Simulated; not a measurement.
Program: an electronic-structure code.

The input (input.yaml):

```yaml
crystal:
  periodic: [false, false, false]
  atoms:
    - { symbol: O, position_ang: [1.16327, -0.17715, -0.354871] }
    - { symbol: Ge, position_ang: [-0.390838, 0.27937, 0.488095] }
    - { symbol: F, position_ang: [-0.993939, 1.541905, -0.62983] }
    - { symbol: H, position_ang: [1.722867, -0.807493, 0.137909] }
    - { symbol: H, position_ang: [-1.451461, -0.910232, 0.317397] }
magnetization:
  spin_polarized: true
  initial_magnetization: 1
basis:
  gaussian: { orbitals: def2-SVPD }
hamiltonian:
  xc: blyp
  dispersion: d4
neb:
  order_check: false
  images: 9
  f_tol: 0.05
  max_iterations: 8
  initial_path: idpp
  spring: 0.1
  final_atoms:
    - { symbol: O, position_ang: [1.21996449, -0.00562411, 0.08856608] }
    - { symbol: Ge, position_ang: [-0.51826117, -0.10203682, -0.46122802] }
    - { symbol: F, position_ang: [-0.96278945, 1.63237985, -0.40307204] }
    - { symbol: H, position_ang: [1.71460748, -0.84524783, 0.02946728] }
    - { symbol: H, position_ang: [-1.40362235, -0.75307109, 0.7049667] }
  n_images: 5
```

Run as:

```bash
$ dft run input.yaml --threads 2 --pin off --max-ram 3072MiB --backend cpu --events-out ev --progress --plain --runs-dir out
```

Q: Does this input run?

A: The input was rejected before any iteration.

```
Error: YAML parse error: error: line 30 column 3: unknown field `n_images`, expected one of images, spring, climbing, order_check, relax_end_points, f_tol, exx_force_gate, max_iterations, max_displacement, density_extrapolation, optimiser, initial_path, freeze_fraction, magnetization_jump, magnetization_bend, levels_near_fermi, parallel_images, constraints, final_atoms
  --> <input>:30:3
   |
28 |     - { symbol: H, position_ang: [1.71460748, -0.84524783, 0.029467…
29 |     - { symbol: H, position_ang: [-1.40362235, -0.75307109, 0.70496…
30 |   n_images: 5
   |   ^ unknown field `n_images`, expected one of images, spring, climbing, order_check, relax_end_points, f_tol, exx_force_gate, max_iterations, max_displacement, density_extrapolation, optimiser, initial_path, freeze_fraction, magnetization_jump, magnetization_bend, levels_near_fermi, parallel_images, constraints, final_atoms
```

Run time: the BLYP-D4/def2-SVPD path search behind this (5 atoms in its input) lasted 0.02 s of wall time on 2 threads of AMD EPYC 9R45 (Zen 5). The host was shared, and the program was a development build.
